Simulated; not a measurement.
Reactions of `CB(N)C=[Se]`.

Gas-phase electronic energies from the program, PBE0-D4/def2-TZVP geometries. CCSD(T)/CBS is the MP2 limit (def2-TZVPP, def2-QZVPP) plus CCSD(T) − MP2 in def2-TZVPP, frozen cores. This one scheme is used for every species, atoms too. No spin–orbit coupling; open shells (•) take unrestricted orbitals. Spin–orbit coupling would lower the free atoms: a little for B, C; clearly for Se. Bonds to Se are less sure, by a few kJ/mol each and by 10 to 20 or more in all where they break to atoms, as the def2 sets lack core-valence functions. Scalar relativity is left out up to krypton. One conformer a species, not always the lowest.

(1) Order these by ΔE at CCSD(T)/CBS, lowest first. (Best estimate.)
A. `CB(N)C=[Se]` → B• + 2 C• + 6 H• + N• + Se•
B. `CB(N)C=[Se]` + H₂S → `CB(N)S` + `C=[Se]`
C. `CB(N)C=[Se]` → `CBNC=[Se]`
D. `CB(N)C=[Se]` + H₂O → `CB(O)C=[Se]` + NH₃
E. `CB(N)C=[Se]` + `[SiH3][SiH3]` → `CB(N)[SiH2][SiH3]` + `C=[Se]`
F. `CB(N)C=[Se]` + CH₃NH₂ → `CNB(C)N` + `C=[Se]`
G. `CB(N)C=[Se]` + CH₃OH → `COB(C)N` + `C=[Se]`
H. `CB(N)C=[Se]` + H₂ → `CBC=[Se]` + NH₃

Largest T1 diagnostic: 0.018, for `CBC=[Se]`.

## Answers

(1) G (-92.4 kJ/mol), F (-67.1 kJ/mol), B (-40.5 kJ/mol), D (-14.2 kJ/mol), C (+18.8 kJ/mol), E (+32.7 kJ/mol), H (+110.5 kJ/mol), A (+4201.8 kJ/mol).

Wall times of runs on species here (2 to 15 atoms): PBE0-D4/def2-TZVPP single point (16 runs), 0.05 to 12 s each on 2 to 4 threads; MP2/def2-QZVPP single point (10 runs), 4.9 to 44 s each on 2 to 4 threads, plus one NVIDIA H100 GPU for one of the runs. They ran on various AMD EPYC and Arm Neoverse processors (where recorded). Some hosts and some GPUs were shared, so the times are rough. The program was a development build.
